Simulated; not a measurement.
Results of a calculation; reference values are marked as such.
Initial-state core-level shifts of neutral einsteinium when its valence configuration changes from [Rn] 5f11 7s2. Code: a radial shooting solver on a logarithmic mesh with Libxc functionals. Model: scalar-relativistic Kohn-Sham, PBE, spin-polarised, spherical densities, finite nucleus; open shells are filled with parallel spins first (spin-orbit coupling, left out, can overturn this in heavy ions); Fermi nuclear charge, rms radius 5.85 fm (estimated from 0.836 A^(1/3) + 0.57 fm). Shifts are changes of the shell-averaged eigenvalues in eV (positive: less bound); the change of the density at the nucleus, which sets a Mossbauer isomer shift, is in e/bohr^3, on a base of 1.256e+07.

valence	2s	3d	4p	5d	density at nucleus
5f11 6d1 7s1	+0.281	+0.273	+0.273	+0.308	-222
5f11 7s1 7p1	-1.641	-1.631	-1.635	-1.646	-208
5f10 6d1 7s2	-5.411	-5.693	-5.664	-5.285	+217
5f10.5 6d0.5 7s2	-2.730	-2.861	-2.850	-2.684	+108
5f10 7s2 7p1	-8.134	-8.393	-8.362	-8.026	+299
5f11 7s1.5 7p0.5	-0.889	-0.884	-0.885	-0.891	-96
5f9 6d2 7s2	-10.863	-11.500	-11.412	-10.476	+441
5f8 6d3 7s2	-16.528	-17.583	-17.404	-15.742	+672

Time and hardware: 9 timed runs behind this needed 0.38 to 0.43 s of wall time each (median 0.4 s), on one thread (processor not recorded).
